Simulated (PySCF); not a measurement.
The PySCF input:
```python
from pyscf import gto, scf, mp

mol = gto.Mole()
mol.atom = '''
    C     0.050778    0.585589    0.011343
    O     0.065822   -0.594113   -0.013409
    H    -0.831242    1.239366    0.039217
'''
mol.basis = 'pcseg-2'
mol.charge = 0
mol.spin = 1
mol.verbose = 5
mol.build()

mf = scf.UHF(mol)
mf.kernel()

pt = mp.MP2(mf, frozen=2)
pt.kernel()
print('E(MP2) = %.10f' % pt.e_tot)
```

**Question.** Give the SCF-reference <S^2> at the level PySCF with MP2/pcseg-2.

**Answer.** 0.766

**Question.** Give the nuclear repulsion energy at the level MP2/pcseg-2.

**Answer.** 26.4891 Eh

**Question.** Estimate the SCF-reference Mulliken (on the basis functions themselves) charges in atom order that MP2/pcseg-2 returns for this input.

**Answer.** C1 0.38, O2 -0.41, H3 0.04

**Question.** What is the computed number of basis functions (MP2/pcseg-2)?

**Answer.** 74

**Question.** What SCF-reference HOMO energy does MP2/pcseg-2 give?

**Answer.** -10.62 eV

**Question.** Predict the SCF-reference dipole moment from MP2/pcseg-2.

**Answer.** 2.28 D

These values belong to the state on which the SCF converged, which isn't shown to be the lowest.
